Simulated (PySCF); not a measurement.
Gas-phase reaction: 4 Ga(CH₃)₂Cl + 2 CCl₄ ⇌ 2 Ga₂H₆ + 3 t-C₂H₂Cl₂ + 2 CH₃CCl₃

Method: PySCF energies plus ideal-gas RRHO corrections (1 bar). † marks an energy on the PBE0/def2-TZVP geometry and frequencies; other levels use their own. MP2 and CCSD(T) freeze the core. All species are closed-shell singlets. B3LYP is the form with VWN-RPA correlation. Ga: all electrons, no relativistic terms. Methyl groups turn as free rotors in Ga(CH₃)₂Cl. Ga(CH₃)₂Cl, Ga₂H₆: computed as isolated molecules; such fragments, hydroxides, amides, oligomers or adducts are transient or little studied in the gas. MP2 isn't extrapolated to the basis-set limit; its ΔH°(298 K) is 1018.7 kJ in def2-SVP and 1049.7 kJ in def2-TZVPP. CCSD(T) isn't extrapolated to the basis-set limit. The harmonic model lacks anharmonicity and excited electronic states, which grow with temperature; levels with a mode under 35 cm⁻¹ are left out. Internal rotation in CH₃CCl₃ is treated as a harmonic vibration of one conformer, which makes the entropy rough.

| level | ΔE electronic, kJ | ΔH°(298 K), kJ | ΔS°(298 K), J/K | ΔG°(1000 K), kJ |
|---|---|---|---|---|
| B3LYP/def2-TZVP† | 1037 | 964 | 63 | 893 |
| CCSD(T)/def2-SVP† | 1016 | 943 | 63 | 872 |
| MP2/def2-TZVPP† | 1123 | 1050 | 63 | 979 |
| PBE0/def2-QZVP† | 1057 | 984 | 63 | 913 |
| PBE0/def2-TZVP | 1056 | 984 | 63 | 913 |
| ωB97X-V/def2-TZVP† | 1065 | 992 | 63 | 922 |
ΔH° is lowest at CCSD(T)/def2-SVP† and highest at MP2/def2-TZVPP†. No reference value is set beside these.
